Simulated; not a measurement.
Hs12+, configuration [Rn] 5f10.

All-electron calculation, non-relativistic Kohn-Sham, PBE, spin-polarised, spherical densities, point nucleus; open shells are filled with parallel spins first (spin-orbit coupling, left out, can overturn this in heavy ions); relativity is left out, which matters for an element this heavy. Program: a radial shooting solver on a logarithmic mesh with Libxc functionals.

Energy parts (Ry):
| part | energy |
|---|---|
| total | -75027.2923 |
| kinetic | 75015.4401 |
| electron-nucleus | -176371.3789 |
| Hartree | 27442.9191 |
| exchange-correlation | -1114.2725 |

Orbitals (lengths in bohr, moments of r in powers of bohr):
| orbital | occ. | eigenvalue (Ry) | <1/r> |
|---|---|---|---|
| 1s down | 1 | -10317.45 | 107.4 |
| 1s up | 1 | -10317.45 | 107.4 |
| 2s up | 1 | -1862.574 | 25.65 |
| 2s down | 1 | -1862.564 | 25.65 |
| 2p up | 3 | -1812.112 | 25.70 |
| 2p down | 3 | -1812.106 | 25.70 |
| 3s up | 1 | -507.5035 | 10.25 |
| 3s down | 1 | -507.3974 | 10.25 |
| 3p up | 3 | -481.9366 | 10.22 |
| 3p down | 3 | -481.8381 | 10.22 |
| 3d up | 5 | -434.1438 | 10.19 |
| 3d down | 5 | -434.0697 | 10.19 |
| 4s up | 1 | -151.5625 | 4.795 |
| 4s down | 1 | -151.5202 | 4.796 |
| 4p up | 3 | -139.0912 | 4.729 |
| 4p down | 3 | -139.0470 | 4.729 |
| 4d up | 5 | -115.6714 | 4.602 |
| 4d down | 5 | -115.6206 | 4.603 |
| 4f up | 7 | -82.75986 | 4.419 |
| 4f down | 7 | -82.68086 | 4.419 |
| 5s up | 1 | -47.58053 | 2.363 |
| 5s down | 1 | -47.30642 | 2.364 |
| 5p up | 3 | -42.18527 | 2.283 |
| 5p down | 3 | -41.90984 | 2.285 |
| 5d up | 5 | -32.40277 | 2.116 |
| 5d down | 5 | -32.12733 | 2.116 |
| 5f up | 7 | -19.93493 | 1.808 |
| 5f down | 3 | -19.67190 | 1.805 |
| 6s up | 1 | -18.21815 | 1.161 |
| 6s down | 1 | -18.10704 | 1.153 |
| 6p up | 3 | -16.21119 | 1.095 |
| 6p down | 3 | -16.11655 | 1.088 |

The highest occupied level is 6p down at -219.28 eV. For comparison, the ionisation energy in NIST's Atomic Spectra Database is 258 eV (theoretical). In exact Kohn-Sham theory the highest level is minus the ionisation energy, but local and semilocal functionals leave it too shallow, through self-interaction and a potential that decays too fast; potentials with the right tail come closer. Spin moment in Bohr magnetons: 4. Virial ratio -V/T = 2.00016. The density falls to 0.001 e/bohr^3 at r = 2.46 bohr. The electron density at the nucleus is 9.143e+05 e/bohr^3. The spin density at the nucleus is -0.326 e/bohr^3 (1s 0.003, 2s -0.762, 3s -1.062, 4s -0.932, 5s -1.403, 6s 3.830).

Timing: the run behind this took 0.24 s (wall time) on one thread (processor not recorded).
